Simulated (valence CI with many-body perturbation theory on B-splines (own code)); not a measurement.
## E1 transitions of Bk92+

Calculated by relativistic CI+MBPT: three valence electrons over a frozen Dirac-Fock core [He], a basis of 11 s, 11 p, 9 d, 7 f, 5 g, 2 h, 1 i functions for each j, with the one-electron correlation potential Σ1 (screened to all orders), the two-electron term Σ2, the three-electron term Σ3, Breit, model QED; selected single and double excitations, second order for the rest (own B-spline code, finite nucleus).

The last digits are not significant, and no measured levels were compared; by estimate large intervals hold to a few tenths of a per cent, small ones and those within an open d or f shell to about a per cent.

Lines 51 to 100 of 238 in falling wavelength, among levels below 28916 eV, chosen from the strongest by gf and those to the six lowest levels. Wavelengths and rates use the calculated energies. Electric multipoles are in the length gauge, E1 and E2 with the static RPA response of the core. Weak lines are less certain than strong ones. Lines between different terms over intervals too small for the method are left out, as are lines whose strength nearly cancels. The highest levels of a list are the least certain.

Levels are named by their leading jj configuration (3d3/2^4 stands for four electrons in 3d with j = 3/2), which in mixed levels can hold well under half, so a name can repeat and another be missing. Letters in brackets count levels of one name in rising energy.

| λ vac (nm) | Upper | Lower | A (s⁻¹) | S (a.u.) with core polarisation | S without |
| --- | --- | --- | --- | --- | --- |
| 0.7248 | (2p1/2 2p3/2 3p3/2) J=5/2 [b] | (2p1/2 2p3/2 3s) J=3/2 [b] | 1.06e+13 | 1.19e-02 | 1.20e-02 |
| 0.7245 | (2s^2 3p3/2) J=3/2 | (2s^2 3s) J=1/2 | 2.65e+13 | 1.99e-02 | 1.99e-02 |
| 0.7242 | (2s 2p1/2 3p3/2) J=5/2 | (2s 2p1/2 3s) J=3/2 | 2.61e+13 | 2.94e-02 | 2.94e-02 |
| 0.7239 | (2p1/2^2 3p3/2) J=3/2 | (2p1/2^2 3s) J=1/2 | 1.49e+13 | 1.11e-02 | 1.11e-02 |
| 0.7202 | (2s 2p1/2 3p3/2) J=3/2 [b] | (2s 2p1/2 3s) J=3/2 | 1.21e+13 | 8.95e-03 | 8.96e-03 |
| 0.7202 | (2s 2p3/2 3p3/2) J=3/2 [b] | (2s 2p3/2 3s) J=1/2 | 1.50e+13 | 1.10e-02 | 1.10e-02 |
| 0.7196 | (2p1/2 2p3/2 3p3/2) J=5/2 [b] | (2p1/2 2p3/2 3s) J=5/2 | 1.08e+13 | 1.19e-02 | 1.19e-02 |
| 0.7164 | (2s 2p3/2 3p3/2) J=1/2 [b] | (2s 2p3/2 3s) J=1/2 | 2.13e+13 | 7.72e-03 | 7.72e-03 |
| 0.7134 | (2s 2p3/2 3p3/2) J=5/2 [a] | (2s 2p3/2 3s) J=5/2 | 1.48e+13 | 1.59e-02 | 1.59e-02 |
| 0.2325 | (2s 2p1/2 4s) J=1/2 [a] | (2s 2p1/2 3p3/2) J=3/2 [a] | 2.66e+14 | 3.30e-03 | 3.30e-03 |
| 0.2324 | (2s 2p1/2 4s) J=3/2 | (2s 2p1/2 3p3/2) J=5/2 | 1.99e+14 | 4.92e-03 | 4.92e-03 |
| 0.2322 | (2s^2 4s) J=1/2 | (2s^2 3p3/2) J=3/2 | 2.80e+14 | 3.46e-03 | 3.46e-03 |
| 0.2192 | (2s 2p3/2^2) J=5/2 | (2s^2 2p3/2) J=3/2 | 5.07e+13 | 1.58e-03 | 1.59e-03 |
| 0.2177 | (2p1/2 2p3/2^2) J=3/2 | (2s 2p1/2 2p3/2) J=1/2 | 1.30e+14 | 2.65e-03 | 2.65e-03 |
| 0.2177 | (2p1/2 2p3/2^2) J=3/2 | (2s 2p1/2 2p3/2) J=3/2 [b] | 1.56e+13 | 3.18e-04 | 3.19e-04 |
| 0.2169 | (2p1/2 2p3/2^2) J=5/2 | (2s 2p1/2 2p3/2) J=3/2 [b] | 1.61e+14 | 4.86e-03 | 4.86e-03 |
| 0.2160 | (2p1/2 2p3/2 3p3/2) J=7/2 | (2s 2p1/2 3p3/2) J=5/2 | 1.46e+14 | 5.82e-03 | 5.83e-03 |
| 0.2160 | (2p1/2 2p3/2 3s) J=3/2 [b] | (2s 2p1/2 3s) J=1/2 [b] | 1.21e+14 | 2.41e-03 | 2.41e-03 |
| 0.2160 | (2p3/2^3) J=3/2 | (2s 2p3/2^2) J=3/2 | 3.22e+14 | 6.41e-03 | 6.42e-03 |
| 0.2158 | (2p1/2 2p3/2 3d3/2) J=5/2 [a] | (2s 2p1/2 3d3/2) J=5/2 | 8.49e+13 | 2.53e-03 | 2.53e-03 |
| 0.2153 | (2s 2p3/2 3d5/2) J=7/2 [b] | (2s^2 3d5/2) J=5/2 | 5.68e+13 | 2.24e-03 | 2.24e-03 |
| 0.2152 | (2p1/2 2p3/2 3d3/2) J=5/2 [b] | (2s 2p1/2 3d3/2) J=3/2 [b] | 1.12e+14 | 3.31e-03 | 3.31e-03 |
| 0.2152 | (2p1/2 2p3/2 3d3/2) J=7/2 | (2s 2p1/2 3d3/2) J=5/2 | 1.15e+14 | 4.51e-03 | 4.52e-03 |
| 0.2152 | (2p1/2 2p3/2 3p1/2) J=5/2 | (2s 2p1/2 3p1/2) J=3/2 | 1.59e+14 | 4.69e-03 | 4.69e-03 |
| 0.2151 | (2s 2p3/2 3p3/2) J=5/2 [b] | (2s^2 3p3/2) J=3/2 | 2.07e+14 | 6.10e-03 | 6.11e-03 |
| 0.2151 | (2p1/2 2p3/2 3p1/2) J=3/2 [b] | (2s 2p1/2 3p1/2) J=1/2 [b] | 1.58e+14 | 3.10e-03 | 3.10e-03 |
| 0.2150 | (2p1/2 2p3/2 3p3/2) J=5/2 [a] | (2s 2p1/2 3p3/2) J=3/2 [a] | 1.12e+14 | 3.30e-03 | 3.31e-03 |
| 0.2146 | (2s 2p3/2 3d3/2) J=3/2 [b] | (2s^2 3d3/2) J=3/2 | 2.15e+14 | 4.20e-03 | 4.20e-03 |
| 0.2146 | (2s 2p3/2 3d3/2) J=5/2 [b] | (2s^2 3d3/2) J=3/2 | 1.53e+14 | 4.48e-03 | 4.48e-03 |
| 0.2145 | (2p1/2 2p3/2 3s) J=5/2 | (2s 2p1/2 3s) J=3/2 | 1.57e+14 | 4.58e-03 | 4.58e-03 |
| 0.2145 | (2s 2p3/2 3p1/2) J=1/2 | (2s^2 3p1/2) J=1/2 | 2.18e+14 | 2.12e-03 | 2.13e-03 |
| 0.2144 | (2s 2p3/2 3p1/2) J=3/2 [b] | (2s^2 3p1/2) J=1/2 | 2.13e+14 | 4.15e-03 | 4.16e-03 |
| 0.2144 | (2s 2p3/2 3d5/2) J=5/2 [b] | (2s^2 3d5/2) J=5/2 | 8.77e+13 | 2.56e-03 | 2.56e-03 |
| 0.2144 | (2s 2p3/2 3s) J=1/2 | (2s^2 3s) J=1/2 | 2.19e+14 | 2.13e-03 | 2.13e-03 |
| 0.2143 | (2p1/2 2p3/2 3d3/2) J=3/2 [a] | (2s 2p1/2 3d3/2) J=3/2 [a] | 1.21e+14 | 2.35e-03 | 2.36e-03 |
| 0.2141 | (2s 2p3/2 3d5/2) J=3/2 [b] | (2s^2 3d5/2) J=5/2 | 2.02e+14 | 3.91e-03 | 3.91e-03 |
| 0.2140 | (2s 2p3/2 3p3/2) J=3/2 [b] | (2s^2 3p3/2) J=3/2 | 2.06e+14 | 3.99e-03 | 3.99e-03 |
| 0.2140 | (2s 2p1/2 2p3/2) J=3/2 [b] | (2s^2 2p1/2) J=1/2 | 2.13e+14 | 4.13e-03 | 4.14e-03 |
| 0.2140 | (2s 2p1/2 2p3/2) J=1/2 | (2s^2 2p1/2) J=1/2 | 2.23e+14 | 2.16e-03 | 2.16e-03 |
| 0.2139 | (2s 2p3/2 3s) J=3/2 [b] | (2s^2 3s) J=1/2 | 2.05e+14 | 3.96e-03 | 3.96e-03 |
| 0.2138 | (2p1/2 2p3/2 3s) J=3/2 [a] | (2s 2p1/2 3s) J=1/2 [a] | 1.29e+14 | 2.50e-03 | 2.50e-03 |
| 0.2138 | (2p1/2^2 2p3/2) J=3/2 | (2s 2p1/2^2) J=1/2 | 1.60e+14 | 3.09e-03 | 3.09e-03 |
| 0.2136 | (2s^2 4f5/2) J=5/2 | (2s^2 3d5/2) J=5/2 | 1.88e+14 | 5.42e-03 | 5.42e-03 |
| 0.2136 | (2p1/2 2p3/2^2) J=1/2 | (2s 2p1/2 2p3/2) J=3/2 [b] | 2.25e+14 | 2.16e-03 | 2.16e-03 |
| 0.2133 | (2p1/2 2p3/2^2) J=3/2 | (2s 2p1/2 2p3/2) J=5/2 | 1.72e+13 | 3.30e-04 | 3.31e-04 |
| 0.2131 | (2s 2p3/2^2) J=1/2 | (2s^2 2p3/2) J=3/2 | 1.70e+14 | 1.63e-03 | 1.63e-03 |
| 0.2131 | (2s 2p3/2^2) J=3/2 | (2s^2 2p3/2) J=3/2 | 3.29e+14 | 6.29e-03 | 6.29e-03 |
| 0.2127 | (2p1/2 2p3/2^2) J=5/2 | (2s 2p1/2 2p3/2) J=5/2 | 1.54e+14 | 4.38e-03 | 4.38e-03 |
| 0.2118 | (2p1/2 2p3/2^2) J=3/2 | (2s 2p1/2 2p3/2) J=3/2 [a] | 1.62e+14 | 3.05e-03 | 3.05e-03 |
| 0.2110 | (2s^2 4f7/2) J=7/2 | (2s^2 3d5/2) J=5/2 | 1.18e+15 | 4.37e-02 | 4.37e-02 |

The run behind this took 1.9 min (wall time) on one thread of Arm Neoverse V2. The host was shared with other jobs, which can slow a run.
